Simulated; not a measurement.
Input:

Input:
```yaml
crystal:
  periodic: [false, false, false]
  atoms:
    - {symbol: Be, position_ang: [-0.16099011, -0.75330412, -0.36115324]}
    - {symbol: Cl, position_ang: [1.23338061, 0.37934056, -1.10525381]}
    - {symbol: Cl, position_ang: [-1.19550058, -0.20209253, 1.19023104]}
basis:
  gaussian:
    orbitals: def2-TZVPD
hamiltonian:
  xc: {name: r2SCAN0}
total_charge: -1
magnetization: {spin_polarized: true, initial_magnetization: 1}
output: {forces: true}
```

**Question.** Which total energy does the run end on?

**Answer.** -935.25718 Eh (r2SCAN0/def2-TZVPD). The basis has 114 functions.
